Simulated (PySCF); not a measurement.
Calculated properties of B(NCMe)Me3, `CC#N->B(C)(C)C`

Compound: B(NCMe)Me3, C5H12BN.
Bonds: B1–N2, B1–C8, B1–C12, B1–C16, N2–C3, C3–C4. Hydrogens: H5, H6, H7 on C4; H9, H10, H11 on C8; H13, H14, H15 on C12; H17, H18, H19 on C16.

From PBE0-D3(BJ)/def2-SVP geometry optimisation, gas phase (PySCF):

```yaml
Rotational_constants_A_B_C: 3.830, 1.340, 1.339 GHz
```

wB97X-D/def2-SVPD ground state and vertical TDDFT (core frozen in the response) (PySCF):

```yaml
Dipole_moment: 7.37 D
HOMO_energy: -8.99 eV
LUMO_energy: 1.33 eV
HOMO–LUMO_gap: 10.32 eV
Lowest_singlet_excitation: 5.95 eV (208 nm, f = 0.000)
Strongest_line_among_the_10_lowest_singlet_transitions: S4 at 6.55 eV (189 nm, f = 0.314)
Lowest_triplet_excitation_Tamm–Dancoff: 5.51 eV
Static_isotropic_polarisability: 89.4 au
Electronic_spatial_extent_⟨r²⟩_about_the_centre_of_nuclear_charge: 1076 bohr²
```

KT2/pcSseg-1 ground state and GIAO shieldings, non-relativistic (PySCF):

```yaml
13C_chemical_shifts_computed_TMS_as_zero_by_class: 104.8 (C3), 12.1 (C8/C12/C16), 2.6 (C4) ppm
1H_chemical_shifts_computed_TMS_as_zero_by_class: 2.19 (H5/H6/H7), -0.09 (H9/H10/H11/H13/H14/H15/H17/H18/H19) ppm
Isotropic_shieldings_of_nuclei_other_than_C_and_H_by_class: 116 (B1), 24 (N2) ppm
```

B3LYP/pcJ-1 indirect spin-spin coupling, non-relativistic, gas phase; spin–dipole term left out for some pairs (PySCF):

```yaml
Largest_of_the_computed_one-bond_spin–spin_couplings_means_over_like_bonds: 13C–1H +144.4 (C4–H5 and 2 like it), 13C–1H +123.3 (C8–H9 and 8 like it), 13C–13C +75.4 (C3–C4), 13C–11B +50.8 (C8–B1 and 2 like it), 15N–13C -47.7 (N2–C3), 15N–11B -3.8 (N2–B1) Hz
```

Monoisotopic mass from the formula: 97.1063 u.

The 10 singlets span 5.95 to 8.17 eV, and their oscillator strengths add up to 0.54. The dipole matches unit charges of opposite sign 1.54 Å apart (1 e·Å = 4.8032 D). S1 lies 4.37 eV below the HOMO–LUMO gap. The polarisability is 13.25 Å³ as a volume (1 au = 0.148185 Å³), or 1.66 au for each of the 54 electrons. The principal polarisabilities are 78.3, 78.4 and 111.5 au; their mean is the isotropic value. No computed singlet falls in the visible range (750 to 380 nm, 1.65 to 3.26 eV); S1 lies 2.69 eV above its blue end. With B = h/(8π²I), that is 505.379 GHz u Å² over I, the principal moments of inertia are 131.9, 377.3 and 377.5 u Å² (most abundant isotopes); the inertial defect Ic − Ia − Ib is -131.7 u Å² (zero for a rigid planar frame, negative otherwise). The vertical singlet–triplet gap S1 − T1 is 0.44 eV (TDDFT singlet less Tamm–Dancoff triplet).

Wall time of the runs with 19 atoms in the input: KT2/pcSseg-1 NMR shielding, 32 s; TDDFT wB97X-D/def2-SVPD, 55 s; PBE0-D3(BJ)/def2-SVP geometry optimisation, 76 s; B3LYP/pcJ-1 indirect spin-spin coupling, 2 min. They ran on one thread of Arm Neoverse V2. The times give a sense of scale, and aren't a controlled comparison. The hosts were shared with other jobs.
